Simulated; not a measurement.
Results of a calculation; reference values are marked as such.
Rf4+, 100 electrons, occupied as [Rn] 5f14.

Level of theory: Dirac Kohn-Sham, LB94 model potential, spin-unpolarised, spherical densities, finite nucleus; Fermi nuclear charge, rms radius 5.95 fm (estimated from 0.836 A^(1/3) + 0.57 fm) (a radial shooting solver on a logarithmic mesh with Libxc functionals).

Energy parts (hartree):
kinetic: 51496.6753
electron-nucleus: -103631.1990
Hartree: 14030.0025
(The LB94 potential has no energy functional, so no total or exchange-correlation energy is given.)

Orbitals (lengths in bohr, moments of r in powers of bohr):
orbital  occ.  eigenvalue (hartree)       <r^4>  small-component weight
1s1/2       2             -5792.877   9.838e-08                1.71e-01
2s1/2       2             -1138.772  0.00001241                4.14e-02
2p1/2       2             -1106.130   6.726e-06                4.19e-02
2p3/2       4             -839.9530  0.00001635                3.33e-02
3s1/2       2             -299.8196   0.0004420                1.44e-02
3p1/2       2             -284.1064   0.0003631                1.45e-02
3p3/2       4             -220.9075   0.0006890                1.19e-02
3d3/2       4             -195.9306   0.0004221                1.18e-02
3d5/2       6             -184.1869   0.0005013                1.13e-02
4s1/2       2             -83.02179    0.008523                5.47e-03
4p1/2       2             -75.54153    0.008357                5.40e-03
4p3/2       4             -58.16469     0.01459                4.41e-03
4d3/2       4             -46.29173     0.01428                4.20e-03
4d5/2       6             -43.28128     0.01645                3.98e-03
4f5/2       6             -27.66586     0.01451                3.65e-03
4f7/2       8             -26.80674     0.01551                3.56e-03
5s1/2       2             -20.95294      0.1322                1.99e-03
5p1/2       2             -17.76589      0.1492                1.89e-03
5p3/2       4             -13.03976      0.2680                1.48e-03
5d3/2       4              -8.36468      0.3941                1.25e-03
5d5/2       6              -7.68100      0.4649                1.16e-03
5f5/2       6              -2.45278       1.903                7.01e-04
5f7/2       8              -2.34084       2.163                6.66e-04
6s1/2       2              -4.59908       2.947                5.05e-04
6p1/2       2              -3.59156       4.355                4.19e-04
6p3/2       4              -2.79176       8.912                2.87e-04

The highest occupied level is 5f7/2 at -63.697 eV. Summed over all electrons, <r^2> = 42.55 bohr^2, which gives a Langevin (diamagnetic) susceptibility term of -33.7 x 10^-6 cm^3/mol. The electron density at the nucleus is 1.722e+07 e/bohr^3. For comparison, the ionisation energy in NIST's Atomic Spectra Database is 64 eV (theoretical). In exact Kohn-Sham theory the highest level is minus the ionisation energy, but local and semilocal functionals leave it too shallow, through self-interaction and a potential that decays too fast; potentials with the right tail come closer.

Cost: the run behind this took 0.25 s of wall time on one thread (processor not recorded).
